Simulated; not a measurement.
Reactions of AlH5OSeSi, SMILES `[OH][AlH][SiH2][SeH]`.

Program: an electronic-structure code. Geometries: PBE0-D4/def2-TZVP. ΔE: electronic, gas phase. CBS: MP2 limit from def2 TZ/QZ plus the TZ coupled-cluster correction, frozen cores. This one scheme is used for every species. def2 core potentials past Kr. For I, Se outer-core shells are correlated without core-valence functions, which leaves a few kJ/mol of doubt a bond. Scalar relativity is left out up to krypton. One conformer a species, not always the lowest.

(1) Order these by ΔE at CCSD(T)/CBS, lowest first. (Best estimate.)
A. `[OH][AlH][SiH2][SeH]` + `F[SiH2]P` → `[OH][AlH][SiH2]P` + `F[SiH2][SeH]`
B. `[OH][AlH][SiH2][SeH]` + CH₄ → `C[SiH2][AlH][OH]` + H₂Se
C. `[OH][AlH][SiH2][SeH]` + `OCF` → `FCO[SiH2][SeH]` + `[OH][AlH2]`
D. `[OH][AlH][SiH2][SeH]` + HI → `[OH][AlH][I]` + `[SiH3][SeH]`
E. `[OH][AlH][SiH2][SeH]` + `N[SiH3]` → `[SiH3]N[SiH2][SeH]` + `[OH][AlH2]`
F. `[OH][AlH][SiH2][SeH]` + H₂S → `[OH][AlH][SH]` + `[SiH3][SeH]`
G. `[OH][AlH][SiH2][SeH]` + `CC([SiH3])=C=N` → `N=C=C([SiH3])[SeH]` + `C[SiH2][AlH][OH]`
H. `[OH][AlH][SiH2][SeH]` + NH₃ → `N[SiH2][SeH]` + `[OH][AlH2]`

Largest T1 diagnostic: 0.014, for `[OH][AlH][SiH2]P`.

Results:

(1) D (-36.4 kcal/mol), F (-25.5 kcal/mol), C (-20.0 kcal/mol), E (-13.7 kcal/mol), H (-10.4 kcal/mol), A (-1.9 kcal/mol), G (+16.3 kcal/mol), B (+18.8 kcal/mol).

Wall-clock times of runs on species here (2 to 12 atoms): PBE0-D4/def2-TZVP relaxation (21 runs), 0.6 s to 2.6 min each; PBE0-D4/def2-TZVP vibrational analysis (19 runs), 1.7 s to 3.4 min each. They ran on 2 to 4 threads of various AMD EPYC, Arm Neoverse and Intel Xeon processors (where recorded). Some hosts were shared, so the times are rough. The program was a development build.
